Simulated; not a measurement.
def2 core potentials replace the inner electrons of Sn.

B3LYP has the VWN-RPA correlation part, as in Gaussian. 

adamantane-like cage (HSn)3(n-butylSn)S6 (charge 0, multiplicity 1)

All values below come from B3LYP-D3(BJ)/def2-SVP // PBE0-D3(BJ)/def2-SVP.

- HOMO: -7.02 eV
- dipole moment: 2.01 D
- LUMO: -2.03 eV
- HOMO–LUMO gap: 4.99 eV
- total energy: -92680.21 eV

```xyz
26

Sn     0.1373    -0.5990    -0.4369
Sn    -0.0272    -3.0925    -3.3217
Sn    -2.7050    -0.4064    -2.9874
Sn    -2.5806    -3.2867    -0.5040
S      1.5390    -1.8540    -1.9632
S     -1.2889     0.9765    -1.6083
S     -1.1579    -2.0568     1.0072
S     -4.1338    -1.8497    -1.6747
S     -1.3114    -4.6768    -2.0228
S     -1.4421    -1.6413    -4.6399
H      0.8937    -4.0076    -4.4286
H     -3.7386     0.6389    -3.8536
H     -3.5235    -4.3457     0.4450
C      1.3794     0.5754     0.8547
C      0.5547     1.3556     1.8715
C      1.3999     2.1941     2.8306
C      2.1851     3.3127     2.1627
H      2.0783    -0.1260     1.3386
H      1.9661     1.2295     0.1912
H     -0.1571     2.0165     1.3453
H     -0.0629     0.6554     2.4590
H      0.7283     2.6242     3.5927
H      2.0900     1.5285     3.3790
H      2.7262     3.9177     2.9056
H      2.9334     2.9272     1.4527
H      1.5175     3.9899     1.6054
```
